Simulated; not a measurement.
All values below come from an electronic-structure code with PBE0-D3(BJ)/def2-TZVP. In this run the bonds changed from the drawn structure B[CH]. No frequencies were computed at this level; a stability line speaks of the orbitals, not of the geometry.

Input:
```yaml
crystal:
  periodic: [false, false, false]
  atoms:
    - { symbol: B, position_ang: [-0.513653, -0.004969, 0.026418] }
    - { symbol: C, position_ang: [0.98766, -0.216231, 0.452648] }
    - { symbol: H, position_ang: [-1.218737, -0.925797, -0.132037] }
    - { symbol: H, position_ang: [-0.950118, 1.078771, 0.001856] }
    - { symbol: H, position_ang: [1.694848, 0.068226, -0.348886] }
basis:
  gaussian: { orbitals: def2-tzvp }
hamiltonian:
  xc: pbe0
  dispersion: d3bj
relax:
  max_steps: 150
```

Output:

```
[...]
481 factors; their error is unknown
mean field evaluation 1: about -1754.1768 eV, gradient 2.3e1 eV
mean field evaluation 2: about -1754.7743 eV, gradient 1.8e1 eV
mean field evaluation 4: about -1755.7248 eV, gradient 1.5e0 eV
mean field evaluation 8: about -1755.7228 eV, gradient 2.5e-1 eV
mean field evaluation 16: about -1755.7229 eV, gradient 3.1e-5 eV
mean field -1755.72293938 eV, -64.5216279506 hartree, gradient 3.1e-5 eV, S^2 0.000000; 0 other end points of the search recorded, 0 dependent functions left out
reference -1755.72296607 eV, -64.5216289314 hartree; 7, 7 occupied and 73, 73 virtual orbitals, 481 factors
relax step   1: F+E_penalty+E_count = -1755.76288425 eV  Δ(F+E_penalty+E_count) = +0.000e0 eV  max|allowed force component| = 3.623e0 eV/Å  Δτ_max = 0.0000 Å  (25 SCF iters, accepted)
these checks for a lower state are left out or cut short: starts, cluster_reference, orbital_swaps, neighbouring_geometries, increment
481 factors; their error is unknown
mean field -1755.94918592 eV, -64.5299423573 hartree, gradient 9.1e-6 eV, S^2 0.000000; 0 other end points of the search recorded, 0 dependent functions left out
reference -1755.94921295 eV, -64.5299433507 hartree; 7, 7 occupied and 73, 73 virtual orbitals, 481 factors
relax step   2: F+E_penalty+E_count = -1755.98923152 eV  Δ(F+E_penalty+E_count) = -2.263e-1 eV  max|allowed force component| = 2.474e0 eV/Å  Δτ_max = 0.1946 Å  (36 SCF iters, accepted)
these checks for a lower state are left out or cut short: starts, cluster_reference, orbital_swaps, neighbouring_geometries, increment
481 factors; their error is unknown
mean field -1756.12144326 eV, -64.5362726979 hartree, gradient 5.7e-6 eV, S^2 0.000000; 0 other end points of the search recorded, 0 dependent functions left out
reference -1756.12146998 eV, -64.5362736798 hartree; 7, 7 occupied and 73, 73 virtual orbitals, 481 factors
relax step   3: F+E_penalty+E_count = -1756.16157689 eV  Δ(F+E_penalty+E_count) = -1.723e-1 eV  max|allowed force component| = 1.745e0 eV/Å  Δτ_max = 0.0615 Å  (31 SCF iters, accepted)
these checks for a lower state are left out or cut short: starts, cluster_reference, orbital_swaps, neighbouring_geometries, increment
481 factors; their error is unknown
mean field evaluation 32: about -1756.1294 eV, gradient 6.1e0 eV
mean field -1756.25939633 eV, -64.5413423797 hartree, gradient 1.1e-5 eV, S^2 0.000000; 0 other end points of the search recorded, 0 dependent functions left out
reference -1756.25942251 eV, -64.5413433417 hartree; 7, 7 occupied and 73, 73 virtual orbitals, 481 factors
relax step   4: F+E_penalty+E_count = -1756.29953244 eV  Δ(F+E_penalty+E_count) = -1.380e-1 eV  max|allowed force component| = 5.799e-1 eV/Å  Δτ_max = 0.0963 Å  (30 SCF iters, accepted)
these checks for a lower state are left out or cut short: starts, cluster_reference, orbital_swaps, neighbouring_geometries, increment
481 factors; their error is unknown
mean field -1756.35378276 eV, -64.5448110169 hartree, gradient 7.1e-6 eV, S^2 0.000000; 0 other end points of the search recorded, 0 dependent functions left out
reference -1756.35380896 eV, -64.5448119798 hartree; 7, 7 occupied and 73, 73 virtual orbitals, 481 factors
relax step   5: F+E_penalty+E_count = -1756.39379484 eV  Δ(F+E_penalty+E_count) = -9.426e-2 eV  max|allowed force component| = 6.474e-1 eV/Å  Δτ_max = 0.0968 Å  (30 SCF iters, accepted)
these checks for a lower state are left out or cut short: starts, cluster_reference, orbital_swaps, neighbouring_geometries, increment
481 factors; their error is unknown
mean field -1756.40666649 eV, -64.5467544582 hartree, gradient 2.0e-5 eV, S^2 0.000000; 0 other end points of the search recorded, 0 dependent functions left out
reference -1756.40669280 eV, -64.5467554252 hartree; 7, 7 occupied and 73, 73 virtual orbitals, 481 factors
relax step   6: F+E_penalty+E_count = -1756.44629732 eV  Δ(F+E_penalty+E_count) = -5.250e-2 eV  max|allowed force component| = 2.719e0 eV/Å  Δτ_max = 0.1950 Å  (35 SCF iters, accepted)
these checks for a lower state are left out or cut short: starts, cluster_reference, orbital_swaps, neighbouring_geometries, increment
481 factors; their error is unknown
mean field -1756.51130929 eV, -64.5506000102 hartree, gradient 2.3e-5 eV, S^2 0.000000; 0 other end points of the search recorded, 0 dependent functions left out
reference -1756.51133557 eV, -64.5506009760 hartree; 7, 7 occupied and 73, 73 virtual orbitals, 481 factors
relax step   7: F+E_penalty+E_count = -1756.55113695 eV  Δ(F+E_penalty+E_count) = -1.048e-1 eV  max|allowed force component| = 7.509e-1 eV/Å  Δτ_max = 0.1510 Å  (35 SCF iters, accepted)
these checks for a lower state are left out or cut short: starts, cluster_reference, orbital_swaps, neighbouring_geometries, increment
481 factors; their error is unknown
mean field evaluation 64: about -1756.6696 eV, gradient 7.1e-4 eV
mean field -1756.66383014 eV, -64.5562050480 hartree, gradient 2.3e-5 eV, S^2 0.000000; 0 other end points of the search recorded, 0 dependent functions left out
reference -1756.66385637 eV, -64.5562060119 hartree; 7, 7 occupied and 73, 73 virtual orbitals, 481 factors
relax step   8: F+E_penalty+E_count = -1756.70363508 eV  Δ(F+E_penalty+E_count) = -1.525e-1 eV  max|allowed force component| = 9.072e-1 eV/Å  Δτ_max = 0.1672 Å  (35 SCF iters, accepted)
these checks for a lower state are left out or cut short: starts, cluster_reference, orbital_swaps, neighbouring_geometries, increment
481 factors; their error is unknown
mean field -1756.91141859 eV, -64.5653037558 hartree, gradient 2.7e-5 eV, S^2 0.000000; 0 other end points of the search recorded, 0 dependent functions left out
reference -1756.91144486 eV, -64.5653047212 hartree; 7, 7 occupied and 73, 73 virtual orbitals, 481 factors
relax step   9: F+E_penalty+E_count = -1756.95125224 eV  Δ(F+E_penalty+E_count) = -2.476e-1 eV  max|allowed force component| = 1.163e0 eV/Å  Δτ_max = 0.1951 Å  (34 SCF iters, accepted)
these checks for a lower state are left out or cut short: starts, cluster_reference, orbital_swaps, neighbouring_geometries, increment
481 factors; their error is unknown
mean field -1757.37399781 eV, -64.5823032285 hartree, gradient 1.7e-5 eV, S^2 0.000000; 0 other end points of the search recorded, 0 dependent functions left out
reference -1757.37402383 eV, -64.5823041850 hartree; 7, 7 occupied and 73, 73 virtual orbitals, 481 factors
relax step  10: F+E_penalty+E_count = -1757.41335908 eV  Δ(F+E_penalty+E_count) = -4.621e-1 eV  max|allowed force component| = 1.381e0 eV/Å  Δτ_max = 0.1942 Å  (32 SCF iters, accepted)
these checks for a lower state are left out or cut short: starts, cluster_reference, orbital_swaps, neighbouring_geometries, increment
481 factors; their error is unknown
mean field -1757.75943747 eV, -64.5964678749 hartree, gradient 2.0e-5 eV, S^2 0.000000; 0 other end points of the search recorded, 0 dependent functions left out
reference -1757.75946332 eV, -64.5964688249 hartree; 7, 7 occupied and 73, 73 virtual orbitals, 481 factors
relax step  11: F+E_penalty+E_count = -1757.79966848 eV  Δ(F+E_penalty+E_count) = -3.863e-1 eV  max|allowed force component| = 9.376e-1 eV/Å  Δτ_max = 0.1949 Å  (32 SCF iters, accepted)
these checks for a lower state are left out or cut short: starts, cluster_reference, orbital_swaps, neighbouring_geometries, increment
481 factors; their error is unknown
mean field evaluation 96: about -1757.7581 eV, gradient 1.3e-3 eV
mean field -1757.75747074 eV, -64.5963955990 hartree, gradient 2.2e-5 eV, S^2 0.000000; 0 other end points of the search recorded, 0 dependent functions left out
reference -1757.75749635 eV, -64.5963965400 hartree; 7, 7 occupied and 73, 73 virtual orbitals, 481 factors
relax step  12: F+E_penalty+E_count = -1757.79895640 eV  Δ(F+E_penalty+E_count) = +7.121e-4 eV  max|allowed force component| = 3.027e0 eV/Å  Δτ_max = 0.1562 Å  (34 SCF iters, rejected (line search))
these checks for a lower state are left out or cut short: starts, cluster_reference, orbital_swaps, neighbouring_geometries, increment
481 factors; their error is unknown
mean field -1757.88908896 eV, -64.6012324791 hartree, gradient 7.2e-6 eV, S^2 0.000000; 0 other end points of the search recorded, 0 dependent functions left out
reference -1757.88911473 eV, -64.6012334263 hartree; 7, 7 occupied and 73, 73 virtual orbitals, 481 factors
relax step  13: F+E_penalty+E_count = -1757.93122365 eV  Δ(F+E_penalty+E_count) = -1.316e-1 eV  max|allowed force component| = 3.535e-1 eV/Å  Δτ_max = 0.0760 Å  (28 SCF iters, accepted)
these checks for a lower state are left out or cut short: starts, cluster_reference, orbital_swaps, neighbouring_geometries, increment
481 factors; their error is unknown
mean field -1757.94277970 eV, -64.6032055776 hartree, gradient 2.4e-5 eV, S^2 0.000000; 0 other end points of the search recorded, 0 dependent functions left out
reference -1757.94280529 eV, -64.6032065178 hartree; 7, 7 occupied and 73, 73 virtual orbitals, 481 factors
relax step  14: F+E_penalty+E_count = -1757.98639561 eV  Δ(F+E_penalty+E_count) = -5.517e-2 eV  max|allowed force component| = 6.193e-1 eV/Å  Δτ_max = 0.0992 Å  (27 SCF iters, accepted)
these checks for a lower state are left out or cut short: starts, cluster_reference, orbital_swaps, neighbouring_geometries, increment
481 factors; their error is unknown
mean field -1757.99913618 eV, -64.6052766401 hartree, gradient 2.0e-5 eV, S^2 0.000000; 0 other end points of the search recorded, 0 dependent functions left out
reference -1757.99916206 eV, -64.6052775911 hartree; 7, 7 occupied and 73, 73 virtual orbitals, 481 factors
relax step  15: F+E_penalty+E_count = -1758.04316525 eV  Δ(F+E_penalty+E_count) = -5.677e-2 eV  max|allowed force component| = 1.063e0 eV/Å  Δτ_max = 0.1446 Å  (33 SCF iters, accepted)
these checks for a lower state are left out or cut short: starts, cluster_reference, orbital_swaps, neighbouring_geometries, increment
481 factors; their error is unknown
mean field evaluation 128: about -1758.1148 eV, gradient 6.9e-5 eV
mean field -1758.11477818 eV, -64.6095264051 hartree, gradient 1.4e-5 eV, S^2 0.000000; 0 other end points of the search recorded, 0 dependent functions left out
reference -1758.11480393 eV, -64.6095273514 hartree; 7, 7 occupied and 73, 73 virtual orbitals, 481 factors
relax step  16: F+E_penalty+E_count = -1758.15869768 eV  Δ(F+E_penalty+E_count) = -1.155e-1 eV  max|allowed force component| = 4.052e-1 eV/Å  Δτ_max = 0.1987 Å  (34 SCF iters, accepted)
these checks for a lower state are left out or cut short: starts, cluster_reference, orbital_swaps, neighbouring_geometries, increment
481 factors; their error is unknown
mean field -1758.18790870 eV, -64.6122139023 hartree, gradient 1.5e-5 eV, S^2 0.000000; 0 other end points of the search recorded, 0 dependent functions left out
reference -1758.18793434 eV, -64.6122148443 hartree; 7, 7 occupied and 73, 73 virtual orbitals, 481 factors
relax step  17: F+E_penalty+E_count = -1758.23180372 eV  Δ(F+E_penalty+E_count) = -7.311e-2 eV  max|allowed force component| = 1.416e-1 eV/Å  Δτ_max = 0.1980 Å  (33 SCF iters, accepted)
these checks for a lower state are left out or cut short: starts, cluster_reference, orbital_swaps, neighbouring_geometries, increment
481 factors; their error is unknown
mean field -1758.18973774 eV, -64.6122811180 hartree, gradient 1.5e-5 eV, S^2 0.000000; 0 other end points of the search recorded, 0 dependent functions left out
reference -1758.18976336 eV, -64.6122820595 hartree; 7, 7 occupied and 73, 73 virtual orbitals, 481 factors
relax step  18: F+E_penalty+E_count = -1758.23361277 eV  Δ(F+E_penalty+E_count) = -1.809e-3 eV  max|allowed force component| = 5.000e-2 eV/Å  Δτ_max = 0.0267 Å  (28 SCF iters, accepted)
these checks for a lower state are left out or cut short: starts, cluster_reference, orbital_swaps, neighbouring_geometries, increment
481 factors; their error is unknown
mean field -1758.18978384 eV, -64.6122828122 hartree, gradient 1.4e-5 eV, S^2 0.000000; 0 other end points of the search recorded, 0 dependent functions left out
reference -1758.18980946 eV, -64.6122837537 hartree; 7, 7 occupied and 73, 73 virtual orbitals, 481 factors
relax step  19: F+E_penalty+E_count = -1758.23365372 eV  Δ(F+E_penalty+E_count) = -4.095e-5 eV  max|allowed force component| = 1.832e-2 eV/Å  Δτ_max = 0.0031 Å  (29 SCF iters, accepted)
these checks for a lower state are left out or cut short: starts, cluster_reference, orbital_swaps, neighbouring_geometries, increment
481 factors; their error is unknown
mean field evaluation 160: about -1758.1898 eV, gradient 1.4e-5 eV
mean field -1758.18979238 eV, -64.6122831261 hartree, gradient 1.4e-5 eV, S^2 0.000000; 0 other end points of the search recorded, 0 dependent functions left out
reference -1758.18981800 eV, -64.6122840676 hartree; 7, 7 occupied and 73, 73 virtual orbitals, 481 factors
relax step  20: F+E_penalty+E_count = -1758.23366495 eV  Δ(F+E_penalty+E_count) = -1.123e-5 eV  max|allowed force component| = 4.637e-4 eV/Å  Δτ_max = 0.0008 Å  (30 SCF iters, accepted)
481 factors; their error is unknown
mean field -1758.18979238 eV, -64.6122831261 hartree, gradient 1.4e-5 eV, S^2 0.000000; 1 other end points of the search recorded, 0 dependent functions left out
reference -1758.18981800 eV, -64.6122840676 hartree; 7, 7 occupied and 73, 73 virtual orbitals, 481 factors
Total energy: -1758.23369057 eV, -64.6138963550 hartree
Atom 0 at    -0.614545    -0.546707    -0.025352 Å, force    -0.000464    -0.000378    -0.000018 eV/Å
Atom 1 at     0.411654     0.366149     0.016978 Å, force     0.000237    -0.000109    -0.000026 eV/Å
Atom 2 at    -1.492293    -1.327428    -0.061565 Å, force     0.000283     0.000183     0.000007 eV/Å
Atom 3 at     0.239727     1.432989     0.126354 Å, force     0.000096     0.000219     0.000019 eV/Å
Atom 4 at     1.455457     0.074998    -0.056415 Å, force    -0.000152     0.000085     0.000017 eV/Å
Dipole moment:    -0.089724    -0.079808    -0.003701 e Å
```

Cost: about 15 core-seconds (a rough figure).
